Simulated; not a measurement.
The numbers below are computed, except where a source is named.
Species: the uranium ion U2+. Configuration: [Rn] 5f4. Level of theory: scalar-relativistic Kohn-Sham, PBE, spin-polarised, spherical densities, point nucleus; open shells are filled with parallel spins first (spin-orbit coupling, left out, can overturn this in heavy ions) (a radial shooting solver on a logarithmic mesh with Libxc functionals).

Normalised radial functions P(r) = r R(r), r in bohr:

r           5d up  5d down    6p up
0.002648   0.0003   0.0003   0.0098
0.003647   0.0008   0.0008   0.0162
0.004983   0.0018   0.0018   0.0259
0.006807   0.0040   0.0040   0.0408
0.009374   0.0091   0.0091   0.0629
0.01281    0.0197   0.0198   0.0919
0.01764    0.0424   0.0426   0.1261
0.02409    0.0852   0.0856   0.1538
0.03318    0.1625   0.1634   0.1550
0.04533    0.2766   0.2780   0.1018
0.06193    0.4082   0.4103  -0.0185
0.08528    0.4818   0.4843  -0.1671
0.1165     0.3608   0.3625  -0.2148
0.1604    -0.0437  -0.0442  -0.0466
0.2192    -0.5329  -0.5359   0.2307
0.3019    -0.6533  -0.6563   0.2760
0.4124    -0.0959  -0.0950  -0.0823
0.5634     0.7769   0.7821  -0.4447
0.7759     1.2371   1.2403  -0.2566
1.06       0.9890   0.9856   0.3802
1.46       0.4667   0.4628   0.8446
1.994      0.1339   0.1329   0.7794
2.746      0.0198   0.0198   0.4169
3.752      0.0014   0.0014   0.1345
5.125      0.0000   0.0000   0.0233
7.058      0.0000   0.0000   0.0016
9.643      0.0000   0.0000   0.0000

5d up: eigenvalue -108.52 eV, 2 radial nodes at r = 0.156, 0.427 bohr, <r> = 0.887 bohr, 90 % of the charge inside 1.29 bohr. 5d down: eigenvalue -106.64 eV, 2 radial nodes at r = 0.156, 0.427 bohr, <r> = 0.885 bohr, 90 % of the charge inside 1.29 bohr. 6p up: eigenvalue -34.745 eV, 4 radial nodes at r = 0.0595, 0.169, 0.390, 0.889 bohr, <r> = 1.83 bohr, 90 % of the charge inside 2.64 bohr.

Time and hardware: the run behind this needed 0.37 s (wall time) on one thread (processor not recorded).
